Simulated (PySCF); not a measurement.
A PySCF script (with the pyscf-properties extension) for the NMR shieldings of SMILES CC[S][AlH][N](C)C, C4H12AlNS, on a GFN2-xTB geometry:

```python
import basis_set_exchange as bse
import numpy as np
from pyscf import gto, dft
from pyscf.prop import nmr

atoms = """
C     3.505986    0.291785   -0.392208
C     2.719996   -0.882569    0.156157
S     1.341480   -0.316740    1.241152
Al   -0.239555   -0.493104   -0.272658
N    -1.893360    0.146076   -0.038884
C    -2.942759   -0.153455   -0.993263
C    -2.345416    0.983864    1.058985
H     2.869468    0.910779   -1.024376
H     4.347352   -0.066096   -0.983089
H     3.882820    0.905873    0.421921
H     2.298433   -1.482713   -0.659187
H     3.346290   -1.518518    0.779508
H     0.109854   -1.211681   -1.583853
H    -2.523846   -0.783061   -1.780686
H    -3.341558    0.759703   -1.449075
H    -3.772821   -0.689461   -0.518922
H    -3.151281    0.498898    1.621082
H    -1.505041    1.161612    1.732853
H    -2.715847    1.948059    0.692245
"""
names = dict.fromkeys(["C", "S", "Al", "N", "H"], "pcSseg-1")
basis = {el: gto.basis.parse(bse.get_basis(n, elements=[el], fmt="nwchem")) for el, n in names.items()}
mol = gto.M(atom=atoms, basis=basis, charge=0, verbose=0)
mf = dft.RKS(mol, xc="PBE0")
mf.grids.level = 2
mf.grids.alignment = dft.numint.BLKSIZE   # the property module wants whole blocks of grid points
mf.conv_tol = 1e-9
mf.kernel()

calc = nmr.RKS(mf)   # GIAO
C = mf.mo_coeff
Co = C[:, mf.mo_occ > 0]
resp = mf.gen_response(singlet=True, hermi=2)
def vind(x):   # induced exchange potential for any number of trial vectors
    d = np.einsum("pi,xij,qj->xpq", C, 2 * x.reshape(-1, C.shape[1], Co.shape[1]), Co, optimize=True)
    return np.einsum("xpq,pi,qj->xij", resp(d - d.transpose(0, 2, 1)), C, Co, optimize=True).ravel()
mo1, _ = nmr.rhf.solve_mo1(calc, with_cphf=vind)
sigma = calc.kernel(mo1)
for i, s in enumerate(sigma):   # ppm
    w = np.linalg.eigvalsh((s + s.T) / 2)
    print("%2d %-2s iso %8.1f  s11 %8.1f  s22 %8.1f  s33 %8.1f" % (i, mol.atom_pure_symbol(i), w.mean(), *w))
```

Task: What does it print?

Result: 
```
 0 C  iso    161.9  s11    142.2  s22    155.5  s33    187.8
 1 C  iso    160.0  s11    139.9  s22    163.5  s33    176.5
 2 S  iso    598.8  s11    492.5  s22    608.1  s33    695.7
 3 Al iso    356.9  s11    329.2  s22    340.9  s33    400.6
 4 N  iso    190.4  s11    106.5  s22    224.5  s33    240.3
 5 C  iso    144.7  s11    117.9  s22    133.4  s33    182.8
 6 C  iso    143.7  s11    118.0  s22    131.5  s33    181.5
 7 H  iso     30.9  s11     26.7  s22     30.4  s33     35.5
 8 H  iso     30.3  s11     25.3  s22     26.8  s33     38.7
 9 H  iso     30.3  s11     26.3  s22     28.5  s33     36.0
10 H  iso     28.9  s11     23.2  s22     28.9  s33     34.6
11 H  iso     28.9  s11     22.2  s22     27.9  s33     36.6
12 H  iso     27.2  s11     23.3  s22     26.7  s33     31.6
13 H  iso     28.3  s11     23.4  s22     27.7  s33     33.7
14 H  iso     29.1  s11     24.5  s22     26.8  s33     35.9
15 H  iso     29.1  s11     24.5  s22     26.9  s33     35.9
16 H  iso     29.1  s11     25.0  s22     26.5  s33     35.7
17 H  iso     28.3  s11     22.5  s22     29.6  s33     32.9
18 H  iso     29.1  s11     25.0  s22     26.6  s33     35.6
```

These numbers come from an equivalent density-fitted implementation of the same equations, which agrees with the script to about 0.01 ppm for H and up to a few tenths of a ppm for heavy atoms, so last digits may differ.

Size and cost of the density-fitted run: 193 basis functions, 43 s wall time on 1 thread of an Arm Neoverse V1, shared host; peak memory 0.98 GiB.
